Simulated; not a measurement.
Isolated molecules relaxed with PBE0-D4/def2-TZVP; ΔE leaves out vibrations. CCSD(T)/CBS adds triple-zeta CCSD(T) − MP2 to the extrapolated MP2 energy (def2 sets, frozen cores). Functionals use def2-TZVPP. For Br outer-core shells are correlated without core-valence functions, which leaves a few kJ/mol of doubt a bond. Scalar relativity is left out up to krypton. Each species was taken in one conformer, which may not be the lowest. Close contacts that the SMILES don't draw, and that count in the energies: Br···B 2.40 Å in `B[SiH](Br)N=C`.

Consider the cleavage of the B–Si bond: `B[SiH](Br)N=C` + `[OH][Al]([Cl])[Cl]` → `B[O][Al]([Cl])[Cl]` + `C=N[SiH2]Br`.

```tsv
level	ΔE (kJ/mol)
PBE	-116.2
CCSD(T)/def2-TZVPP	-147.1
```

Question: What does CCSD(T)/CBS give? (Best estimate.)

Answer: the program gave: -145.7 kJ/mol. The listed levels differ from it by 29.5, -1.4 kJ/mol.

Largest T1 diagnostic among the species: 0.013.

Leaving LDA and LC-ωPBE aside and taking each functional with its dispersion term where it has one, the values, not all of them listed here, spread over 52.4 kJ/mol, from BHLYP-D4 to PBE-D4. LDA lies +9.1 kJ/mol from PBE without D4. From r2SCAN to r2SCAN0 (25 % exact exchange), in def2-TZVPP and without D4, ΔE moves by −8.8 kJ/mol.

CCSD(T)/CBS has its own doubt, a few kJ/mol and more with outer-core shells, so smaller differences from it don't rank the levels.

Wall-clock times of runs on species here (5 to 10 atoms): PBE-D4/def2-TZVPP single point (4 runs), 1.6 to 3.5 s each; PBE0-D4/def2-TZVPP single point (4 runs), 1.8 to 4.6 s each; PBE0-D4/def2-TZVP relaxation (4 runs), 13 to 61 s each; PBE0-D4/def2-TZVP vibrational analysis (4 runs), 37 s to 2.4 min each. They ran on 2 to 4 threads of Arm Neoverse V1 or Arm Neoverse V2 (where recorded). Some hosts were shared, so the times are rough. The program was a development build.
